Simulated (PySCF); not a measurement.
H$_{3}$FSn (SMILES [F][SnH3]), singlet, at a GFN2-xTB geometry (such geometries of metal compounds can be far from the true shape) (core potentials on Sn).

Input for PySCF:
```python
from pyscf import gto, scf, dft

mol = gto.Mole()
mol.atom = '''
    Sn   -0.23610030   -0.07269579   -0.08672742
    F     1.49928455    0.46163295    0.55073665
    H     0.13837452   -1.15300749   -1.29451224
    H    -0.89397199    1.36719789   -0.59659007
    H    -0.93294862   -0.73409739    1.27084366
'''
mol.basis = 'def2-sv(p)'
mol.ecp = {'Sn': 'def2-sv(p)'}
mol.verbose = 4
mol.max_memory = 1800
mol.build()

mf = dft.RKS(mol)
mf.xc = 'pbe0'
mf = mf.density_fit(auxbasis='def2-universal-jkfit')
mf.kernel()
```

Task: What does this run give for the Mulliken (on the basis functions themselves) charges in atom order, HOMO-LUMO gap, dipole moment, number of basis functions, total energy?

Result: 
| Quantity | Value |
|---|---|
| Mulliken (on the basis functions themselves) charges in atom order | Sn1 0.56, F2 -0.46, H3 -0.03, H4 -0.03, H5 -0.03 |
| HOMO-LUMO gap | 8.70 eV |
| dipole moment | 2.93 D |
| number of basis functions | 46 |
| total energy | -315.7500 Eh |
